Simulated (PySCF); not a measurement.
In(H)2(Me)(SH2) (CH₇InS), SMILES S.[InH2][CH3] (of its parts, which are bonded in the computed structure), neutral, multiplicity 1.

Geometry: PBE-D3(BJ)/def2-SVP. The def2 effective core potentials stand for the cores of In; spin–orbit coupling is left out.

Two levels are set side by side: TDA-PBE/def2-SVPD (PySCF) and TDA-ωB97X/def2-SVPD (PySCF). Vertical, same geometry. The lowest singlet is HOMO→LUMO 99 % with PBE and HOMO→LUMO 56 %, HOMO→LUMO+1 34 % with the other functional; states are paired by order. Differences are taken from unrounded values.

```tsv
quantity	TDA-ωB97X
lowest singlet excitation (eV)	5.89
lowest triplet excitation (TDA) (eV)	5.62
first bright state (f over 0.05) (eV)	7.23
its oscillator strength	0.13
```

**Question.** What does TDA-PBE give, and how far is it from TDA-ωB97X? (An estimate is asked for; the answer gives what the named calculation found.)

**Answer.** 
| quantity | TDA-PBE | TDA-PBE minus TDA-ωB97X |
|---|---|---|
| lowest singlet excitation (eV) | 4.65 | -1.24 |
| lowest triplet excitation (TDA) (eV) | 4.55 | -1.07 |
| first bright state (f over 0.05) (eV) | 6.23 | -1.00 |
| its oscillator strength | 0.15 | 0.02 |

A lower first singlet is the usual sign of a functional without exact exchange. Differences between two approximate levels are no errors against the true value.

Rough cost on one machine, each run with all the roots and properties that it gave: TDA-ωB97X against TDA-PBE about 4 times.
